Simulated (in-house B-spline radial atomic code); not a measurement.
Successive ionisation energies of californium; each step leads to the configuration of the next row (after the last: [Ar] 3d10 4s2 4p6). Dirac energy differences include first-order Breit, QED and recoil terms. NIST's values go from ground level to ground level; the uncertainty of those that are theory runs from under 0.1 % in few-electron ions to several per cent in heavy many-electron ones. Computed with a B-spline radial code for spherical atoms: Dirac-Hartree-Fock, average of the configuration, finite nuclei.

| ion | configuration | ionisation energy (eV) | tabulated value (eV) | computed minus tabulated (eV) | highest orbital | largest mean radius (bohr) |
| --- | --- | --- | --- | --- | --- | --- |
| Cf50+ | [Kr] 4d10 4f2 | 2687.1 | 2670 | 17 | 4f7/2 | 0.30001 |
| Cf51+ | [Kr] 4d10 4f1 | 2771.8 | 2750 | 22 | 4f7/2 | 0.29861 |
| Cf52+ | [Kr] 4d10 | 3216.9 | 3186 | 31 | 4d5/2 | 0.29721 |
| Cf53+ | [Kr] 4d9 | 3295.5 | 3261 | 35 | 4d5/2 | 0.29602 |
| Cf54+ | [Kr] 4d8 | 3374.8 | 3340 | 35 | 4d5/2 | 0.29484 |
| Cf55+ | [Kr] 4d7 | 3454.7 | 3424 | 31 | 4d5/2 | 0.29367 |
| Cf56+ | [Kr] 4d6 | 3535.2 | 3503 | 32 | 4d5/2 | 0.29251 |
| Cf57+ | [Kr] 4d5 | 3616.3 | 3581 | 35 | 4d5/2 | 0.29135 |
| Cf58+ | [Kr] 4d4 | 3698.1 | 3747 | -49 | 4d5/2 | 0.2902 |
| Cf59+ | [Kr] 4d3 | 3780.5 | 3828 | -47 | 4d5/2 | 0.28906 |
| Cf60+ | [Kr] 4d2 | 3863.5 | 3915 | -51 | 4d5/2 | 0.28792 |
| Cf61+ | [Kr] 4d1 | 3947.2 | 3998 | -51 | 4d5/2 | 0.2868 |

Where a p, d or f electron is removed, the computed value is a mean over both j, so it misses the tabulated one by a part of the spin-orbit splitting; averaging over terms and missing correlation add to the gap, relatively most at low charge.

Time and hardware: 13 timed runs behind this took 0.43 to 1.3 s of wall time each (median 0.7 s), on one thread (processor not recorded).
